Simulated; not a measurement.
Consider the redistribution: `[CH3][SnH2][NH][SiH3]` + `FB(F)I` → `[CH3][SnH2][I]` + `FB(F)N[SiH3]`.

Computed with an electronic-structure code on PBE0-D4/def2-TZVP structures; ΔE is electronic, products minus reactants. CCSD(T)/CBS is the MP2 limit (def2-TZVPP, def2-QZVPP) plus CCSD(T) − MP2 in def2-TZVPP, frozen cores. Functionals use def2-TZVPP. Elements past krypton have def2 core potentials. For I, Sn outer-core shells are correlated without core-valence functions, which leaves a few kJ/mol of doubt a bond. Each species was taken in one conformer, which may not be the lowest.

| level | ΔE (kJ/mol) | difference from CCSD(T)/CBS |
| --- | --- | --- |
| r2SCAN0-D4 | -188.3 | -9.9 |
| CAM-B3LYP-D4 | -183.7 | -5.3 |
| BLYP | -179.2 | -0.8 |
| HF/def2-SVP | -223.7 | -45.3 |
| CCSD/def2-SVP | -196.4 | -18.0 |
| CCSD(T)/def2-SVP | -191.6 | -13.2 |
| CCSD/def2-TZVPP | -175.8 | 2.6 |
| MP2/def2-QZVPP | -175.1 | 3.3 |
| MP2/CBS(def2) | -178.8 | -0.4 |
| CCSD/CBS(def2) | -184.0 | -5.6 |
| CCSD(T)/CBS | -178.4 | 0 |

Largest T1 diagnostic among the species: 0.012.

From BLYP to BHLYP (50 % exact exchange), in def2-TZVPP and without D4, ΔE moves by −17.7 kJ/mol. Leaving LDA and LC-ωPBE aside and taking each functional with its dispersion term where it has one, the values, not all of them listed here, spread over 26.9 kJ/mol, from BHLYP-D4 to revPBE-D4. LDA lies −3.8 kJ/mol from PBE without D4. At CCSD(T), def2-SVP lies −13.2 kJ/mol from the extrapolated value and def2-TZVPP +8.1 kJ/mol.

CCSD(T)/CBS has its own doubt, a few kJ/mol and more with outer-core shells, so smaller differences from it don't rank the levels.

Wall-clock times of runs on species here (4 to 13 atoms): revPBE-D4/def2-TZVPP single point (4 runs), 1.6 to 6 s each; BHLYP-D4/def2-TZVPP single point (4 runs), 3 to 5.5 s each; MP2/def2-QZVPP single point (3 runs), 12 to 31 s each; PBE0-D4/def2-TZVP vibrational analysis (4 runs), 92 s to 3.5 min each. They ran on 2 to 4 threads of Arm Neoverse V1 or Arm Neoverse V2 (where recorded). Some hosts were shared with other jobs. The program was a development build.
